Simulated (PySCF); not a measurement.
B3LYP has the VWN-RPA correlation part, as in Gaussian. 

```xyz
18

O      2.9431    -0.1402    -0.3686
Si     1.4282    -0.7420    -0.1728
O      1.1545    -1.8848    -1.3138
O      1.2353    -1.2841     1.3592
O      0.3208     0.5153    -0.3779
Si    -1.3097     0.4080    -0.6470
O     -1.8061     1.4867    -1.7784
O     -1.5333    -1.1592    -1.1821
O     -2.1550     0.7047     0.7166
H      3.2673    -0.1347    -1.2735
H      0.2028    -2.0300    -1.4430
H      0.8906    -0.6142     1.9717
H     -1.5199     1.3165    -2.6800
H     -2.3774    -1.5614    -0.9541
H     -1.5998     0.8237     1.5075
O      0.0897     1.1101     2.2903
H      0.4122     1.4029     1.4197
H      0.3570     1.7826     2.9262
```

Charge 0, multiplicity 1.

### Question
Give the Mulliken and meta-Löwdin atomic charges from B3LYP-D3(BJ)/def2-TZVP // PBE0-D3(BJ)/def2-SVP run with PySCF 2.14.0.

### Answer

```csv
atom,Mulliken (e),meta-Löwdin (e)
O1,-0.52,-0.76
Si2,0.79,1.62
O3,-0.52,-0.77
O4,-0.52,-0.77
O5,-0.46,-0.87
Si6,0.79,1.62
O7,-0.50,-0.75
O8,-0.57,-0.77
O9,-0.52,-0.77
H10,0.32,0.36
H11,0.34,0.36
H12,0.34,0.35
H13,0.32,0.36
H14,0.33,0.36
H15,0.35,0.36
O16,-0.67,-0.66
H17,0.36,0.35
H18,0.34,0.36
```
